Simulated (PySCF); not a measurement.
# Electron correlation in Bk⁸¹⁺ (berkelium, charge +81)

[Ne] 3s2 3p4, high-spin 3P determinant. Calculation: PySCF 2.14, in an even-tempered Gaussian basis (16 s from 29 bohr⁻², ratio 2.5; 13 p from 37 bohr⁻², ratio 2.5; 4 d from 150 bohr⁻², ratio 2.7; 4 f from 220 bohr⁻², ratio 2.7); the spin-free X2C one-electron Hamiltonian (Gaussian nucleus). Frozen: 1s2; 14 electrons correlated; the 18 highest virtual orbitals of each spin left out.

MP2 pair energies summed by pair of shells (mhartree):

```json
{"pair": "2p-2p", "energy": "-214.21", "share (%)": "32.6"}
{"pair": "2p-3p", "energy": "-103.40", "share (%)": "15.7"}
{"pair": "3s-3p", "energy": "-86.44", "share (%)": "13.2"}
{"pair": "3p-3p", "energy": "-86.31", "share (%)": "13.1"}
{"pair": "2s-2p", "energy": "-68.32", "share (%)": "10.4"}
{"pair": "2p-3s", "energy": "-45.03", "share (%)": "6.9"}
{"pair": "2s-3p", "energy": "-18.04", "share (%)": "2.7"}
{"pair": "2s-2s", "energy": "-13.88", "share (%)": "2.1"}
{"pair": "3s-3s", "energy": "-12.20", "share (%)": "1.9"}
{"pair": "2s-3s", "energy": "-9.39", "share (%)": "1.4"}
```

Total MP2 correlation energy: -657.22 mhartree.

At this charge the one-electron X2C treatment keeps the bare 1/r₁₂, with no two-electron picture change or Breit term. The effect here is smaller than on the frozen 1s shell; and a scalar Hamiltonian misses the large spin-orbit splitting of the p shells, which matters for ns² → np² pairs.

Spin-orbit coupling is strong in this species, so the high-spin LS determinant is a model state.
